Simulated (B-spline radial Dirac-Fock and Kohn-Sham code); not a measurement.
## Auger decay of the M3 hole in Rn²⁺

System: the Rn²⁺ ion, [Xe] 4f14 5d10 6s2 6p4.

Input of the calculation (task.json; shells as n, l, electrons):

```json
{"items": [{
  "Z": 86,
  "q": 2,
  "cfg": [[1, 0, 2], [2, 0, 2], [2, 1, 6], [3, 0, 2], [3, 1, 6], [3, 2, 10], [4, 0, 2], [4, 1, 6], [4, 2, 10], [4, 3, 14], [5, 0, 2], [5, 1, 6], [5, 2, 10], [6, 0, 2], [6, 1, 4]],
  "A": 222,
  "rrms": 5.6915,
  "do": ["binding", "quiet", "decay"],
  "holes": ["K", "L1", "L2", "L3", "M1", "M2", "M3", "M4", "M5", "N1", "N2", "N3", "N4", "N5", "N6", "N7"]
}]}
```

Launch: `python xray_run.py task.json out`

Level of theory: one-electron (LDA, Dirac) transition rates at Dirac-Fock energies; an atomic code on a B-spline grid. Kinetic energies are configuration averages from the vacuum level; the two-hole energies are estimated from single-hole states.

```tsv
transition	kinetic energy (eV)	width (meV)	share (%)
M3-M5N4	14.15	731	6.5
M3-M5N5	45.47	958	8.5
M3-M4N6	224.5	212	1.9
M3-M4N7	230.0	306	2.7
M3-M5N6	350.6	2540	22.5
M3-M5N7	359.2	3090	27.4
M3-M5O1	381.6	255	2.3
M3-M5O2	436.5	257	2.3
M3-M5O3	–	296	2.6
M3-M5O5	558.6	128	1.1
M3-N3N3	1879.0	122	1.1
M3-N3N4	2111.6	182	1.6
M3-N3N5	2143.7	236	2.1
M3-N3N6	2446.3	171	1.5
M3-N3N7	2454.0	196	1.7
M3-N6N7	3020.3	194	1.7
```

A dash stands for an energy that rests on an unreliable hole state.

Coster-Kronig rates are the weakest part of this model and often come out 1.5 to 2.5 times too large. The listed channels hold 88 % of the non-radiative rate. Summed by principal shells, of 11.3 eV in all: MMN 69.5 %, MNN 14.9 %, MMO 11.2 %, MNO 2.9 %, MMP 1.1 %, MNP 0.2 %.
